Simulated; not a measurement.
The numbers below are computed, except where a source is named.
Species: Ba+. Configuration: [Kr] 4d10 5s2 5p4 6s1 6p2 (not the ground configuration). Code: a radial shooting solver on a logarithmic mesh with Libxc functionals. Model: scalar-relativistic Kohn-Sham, PBE, spin-polarised, spherical densities, finite nucleus; open shells are filled with parallel spins first (spin-orbit coupling, left out, can overturn this in heavy ions); Fermi nuclear charge, rms radius 4.8378 fm.

Normalised radial functions P(r) = r R(r), r in bohr:

r,5p up,6s up,6s down
0.002242,0.0025,0.0255,0.0272
0.00261,0.0033,0.0286,0.0305
0.003038,0.0043,0.0320,0.0341
0.003537,0.0056,0.0356,0.0380
0.004117,0.0073,0.0394,0.0421
0.004793,0.0095,0.0433,0.0462
0.005625,0.0124,0.0475,0.0507
0.006548,0.0161,0.0512,0.0547
0.007623,0.0207,0.0547,0.0583
0.008874,0.0266,0.0575,0.0613
0.01033,0.0340,0.0593,0.0633
0.01203,0.0432,0.0597,0.0637
0.014,0.0544,0.0583,0.0622
0.0163,0.0680,0.0546,0.0582
0.01913,0.0850,0.0474,0.0506
0.02227,0.1035,0.0372,0.0397
0.02592,0.1242,0.0234,0.0249
0.03018,0.1461,0.0059,0.0063
0.03513,0.1679,-0.0147,-0.0157
0.0409,0.1874,-0.0373,-0.0399
0.04762,0.2014,-0.0599,-0.0640
0.05543,0.2061,-0.0797,-0.0851
0.06505,0.1961,-0.0935,-0.0998
0.07573,0.1678,-0.0959,-0.1023
0.08816,0.1182,-0.0842,-0.0898
0.1026,0.0468,-0.0567,-0.0605
0.1195,-0.0421,-0.0145,-0.0154
0.1391,-0.1389,0.0374,0.0399
0.1619,-0.2275,0.0893,0.0954
0.1885,-0.2877,0.1285,0.1371
0.2212,-0.2976,0.1409,0.1504
0.2575,-0.2406,0.1154,0.1230
0.2998,-0.1171,0.0524,0.0558
0.349,0.0557,-0.0365,-0.0392
0.4063,0.2418,-0.1283,-0.1371
0.473,0.3925,-0.1932,-0.2062
0.5507,0.4587,-0.2041,-0.2175
0.6411,0.4068,-0.1473,-0.1565
0.7523,0.2213,-0.0237,-0.0242
0.8758,-0.0470,0.1227,0.1322
1.02,-0.3484,0.2530,0.2706
1.187,-0.6197,0.3239,0.3443
1.382,-0.8071,0.3054,0.3221
1.609,-0.8774,0.1902,0.1979
1.873,-0.8269,-0.0015,-0.0057
2.18,-0.6848,-0.2249,-0.2417
2.559,-0.4908,-0.4364,-0.4644
2.979,-0.3169,-0.5735,-0.6040
3.467,-0.1819,-0.6249,-0.6412
4.037,-0.0908,-0.5803,-0.5721
4.699,-0.0384,-0.4607,-0.4322
5.471,-0.0133,-0.3113,-0.2798
6.369,-0.0037,-0.1800,-0.1584
7.414,-0.0008,-0.0889,-0.0787
8.701,-0.0001,-0.0349,-0.0322
10.13,0.0000,-0.0115,-0.0116
11.79,0.0000,-0.0030,-0.0034
13.73,0.0000,-0.0006,-0.0008

5p up: eigenvalue -33.904 eV, 3 radial nodes at r = 0.112, 0.333, 0.855 bohr, <r> = 1.81 bohr, 90 % of the charge inside 2.61 bohr. 6s up: eigenvalue -11.728 eV, 5 radial nodes at r = 0.0316, 0.125, 0.329, 0.772, 1.87 bohr, <r> = 3.74 bohr, 90 % of the charge inside 5.26 bohr. 6s down (empty): eigenvalue -9.693 eV, 5 radial nodes at r = 0.0316, 0.125, 0.329, 0.771, 1.87 bohr, <r> = 3.61 bohr, 90 % of the charge inside 5.08 bohr.

The calculation behind this needed 0.23 s (wall time) on one thread (processor not recorded).
